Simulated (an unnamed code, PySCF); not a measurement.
Pair of molecules: H3NSe (SMILES N[SeH]) (first 5 atoms) with HF (SMILES F); geometry from B3LYP-D3(BJ)/def2-TZVP.
(charge 0, multiplicity 1):
```xyz
7

N     -1.00136     0.59996     0.75958
Se    -0.20056    -0.94693     0.04937
H     -0.82625     1.39768     0.15967
H     -2.00116     0.46821     0.85936
H     -0.92867    -0.99732    -1.24003
F      0.07896     1.03359     3.15012
H     -0.31807     0.88956     2.29185
```

Interaction energies are E(AB) − E(A) − E(B) at the monomers' geometry in the complex; basis-set methods are counterpoise corrected.

Cores are frozen in the correlated methods. Filled d and f shells under p-block atoms count as core. CBS: X⁻³ extrapolation of the correlation energy, Hartree–Fock from the larger set.

The values were computed with the unnamed code with Gaussian orbitals; PySCF for the dispersion terms. Values without a source in brackets are computed.

Task: Estimate the interaction energy that B3LYP-D4/def2-TZVPPD returns for this input.

Result: -11.8 kcal/mol

Task: Give the interaction energy at the level MP2/CBS(aug-cc-pVTZ, aug-cc-pVQZ) + ΔCCSD(T)/aug-cc-pVTZ.

Result: -11.0 kcal/mol

Task: What interaction energy does B2PLYP-D4/def2-TZVPPD give?

Result: -11.3 kcal/mol
